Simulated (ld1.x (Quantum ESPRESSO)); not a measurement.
# Transferability test, ultrasoft potential for Ba

* Element: barium (Ba)
* Generator: ld1.x (Quantum ESPRESSO) 7.5
* Type: ultrasoft
* Functional: PBEsol
* Relativity: scalar-relativistic
* Frozen core: [Kr] 4d10
* Valence charge: 10
* Reference configuration: 5s2 5p6 5d0 6s2 6p0
* Partial waves: 5s (bound): rcut 2.20, rcutus 2.90 bohr; 6s (bound): rcut 2.20, rcutus 2.90 bohr; 5p (bound): rcut 2.55, rcutus 3.00 bohr; 6p (bound, empty): rcut 2.55, rcutus 3.00 bohr; 5d (bound, empty): rcut 2.70, rcutus 3.55 bohr; 5d channel at 4.4 Ry: rcut 2.70, rcutus 3.55 bohr
* Local potential: all-electron potential smoothed inside 3.15 bohr (lloc = -1)
* Core correction: none
* Augmentation charge: PSQ, inside the norm-conserving radii

Energies are relative to the spin-unpolarised reference configuration 5s2 5p6 5d0 6s2 6p0; without spin polarisation the order of configurations can differ from experiment. The frozen-core shift is the all-electron ΔE with the core orbitals held at their reference shape minus the fully relaxed ΔE.

Its overlap operator is not positive definite in a basis up to 400 Ry (lowest eigenvalue p -21.77), so the file is unfit for use: the generalised eigenproblem breaks down once the basis is large enough, and its test numbers describe a broken file.

| valence configuration | charge | ΔE all-electron (eV) | error AE − PS (meV) | frozen-core shift (meV) |
| --- | --- | --- | --- | --- |
| 5s2 5p6 5d0 6s1 6p0 | +1 | 5.381 | -1.4 | +0.5 |
| 5s2 5p6 5d0 6s0 6p0 | +2 | 15.275 | -9.9 | +1.5 |
| 5s2 5p6 5d0 6s1.5 6p0 | +0.5 | 2.147 | -0.4 | +0.2 |
| 5s1 5p6 5d0 6s2 6p0 | +1 | 38.836 | -98 | +31 |
| 5s2 5p6 5d0.5 6s1.5 6p0 | 0 | 0.642 | -4.6 | +1.2 |
| 5s2 5p6 5d0 6s0 6p1 | +1 | 7.978 | +55 | +0.2 |
| 5s2 5p6 5d0 6s1 6p1 | 0 | 2.050 | +0.7 | 0.0 |

Levels in the configuration 5s2 5p6 5d0 6s1 6p1:

```csv
level,all-electron (eV),pseudo (eV)
5s,-34.866,-34.832
5p,-19.872,-19.845
6s,-3.819,-3.804
6p,-1.735,-1.726
```

ld1.x printed “convergence not achieved” for 5 of the counted tests; their residual had stalled under 1e-8, short of the target of 1e-14.

The ghost test of this file was not conclusive.

The run behind this took 10 s of wall time on one thread (processor not recorded).
